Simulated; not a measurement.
Species: the sulfur ion S4+. Configuration: [Ne] 3s2.

Calculated with a radial shooting solver on a logarithmic mesh with Libxc functionals: Dirac Kohn-Sham, LDA (Slater exchange, VWN5 correlation), spin-unpolarised, spherical densities, finite nucleus; Fermi nuclear charge, rms radius 3.2611 fm.

Energy parts (Ry):
total: -787.19613
kinetic: 790.27346
electron-nucleus: -1827.74759
Hartree: 295.58942
exchange-correlation: -45.31142

Orbitals (lengths in bohr, moments of r in powers of bohr; <r^-3> diverges for s and p1/2; r(max) is where P^2 peaks):
orbital,occ.,eigenvalue (Ry),<r^2>,r(max),<r^-3>,<1/r>,small-component weight
1s1/2,2,-180.7390,0.01270,0.06347,-,15.62,3.22e-03
2s1/2,2,-19.85629,0.2726,0.3886,-,3.071,4.93e-04
2p1/2,2,-15.95044,0.2403,0.3230,-,2.986,4.75e-04
2p3/2,4,-15.85663,0.2426,0.3248,81.48,2.966,4.72e-04
3s1/2,2,-4.85528,2.444,1.305,-,0.9520,1.03e-04

The highest occupied level is 3s1/2 at -66.059 eV. Summed over all electrons, <r^2> = 6.909 bohr^2, which gives a Langevin (diamagnetic) susceptibility term of -5.47 x 10^-6 cm^3/mol. The density falls to 0.001 e/bohr^3 at r = 2.80 bohr.

Cost: the calculation behind this needed 0.05 s on one thread (processor not recorded).
